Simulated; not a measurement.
# Abstraction of Br: CHBr2F + CCl2F → CHBrF + CBrCl2F

Species: CHBr2F (dibromofluoromethane) `FC(Br)Br`, singlet; CCl2F (dichlorofluoromethyl radical) `F[C](Cl)Cl`, doublet; CHBrF `F[CH]Br`, doublet; CBrCl2F (bromodichlorofluoromethane) `FC(Cl)(Cl)Br`, singlet. A radical takes Br: the energy is the difference in strength between two C–Br bonds in different surroundings.

Shapes, held fixed at every level: PBE0-D4/def2-TZVP. Programs: an electronic-structure code. The zero-point and thermal change to 298 K, harmonic and unscaled (PBE0-D4/def2-TZVP), is -3.5 kJ/mol.

| level | kind | ΔH(298 K) (kJ/mol) | less CCSD(T)/def2-TZVPP |
| --- | --- | --- | --- |
| SPW92/def2-TZVPP | LDA | +26.5 | +2.2 |
| PBE0-D4/def2-TZVPP | global hybrid | +27.3 | +3.0 |
| wB97X-V/def2-TZVPP | range-separated hybrid | +25.5 | +1.2 |
| B2PLYP/def2-TZVPP | double hybrid | +27.2 | +2.9 |
| MP2/def2-TZVPP | perturbation theory | +21.9 | -2.4 |
| CCSD(T)/def2-SVP | coupled cluster or CI | +19.9 | -4.4 |
| CCSD(T)/def2-TZVPP | coupled cluster or CI | +24.3 | 0.0 |

The highest level, CCSD(T)/def2-TZVPP, gives ΔH(298 K) = +24.3 kJ/mol; the levels span +19.9 to +27.3. The column of differences is taken from that level and isn't an error. No measured value is set beside it here. Open shells run unrestricted unless RO is named. Relativity is left out for Br unless named. Correlated rows may include outer-core shells of Br, which these sets cover unevenly.

Run times: 28 timed runs behind this (inputs of 4 to 5 atoms) needed 0.4 to 59 s of wall time each (median 3.5 s), on 2 to 4 threads of Arm Neoverse V1 (where recorded). Among them: PBE0-D4/def2-TZVPP single point (4 runs), 0.9 to 2.7 s each; PBE0-D4/def2-TZVP vibrational analysis (4 runs), 27 to 59 s each. This isn't a like-for-like benchmark. Some hosts were shared with other jobs. The program was a development build.
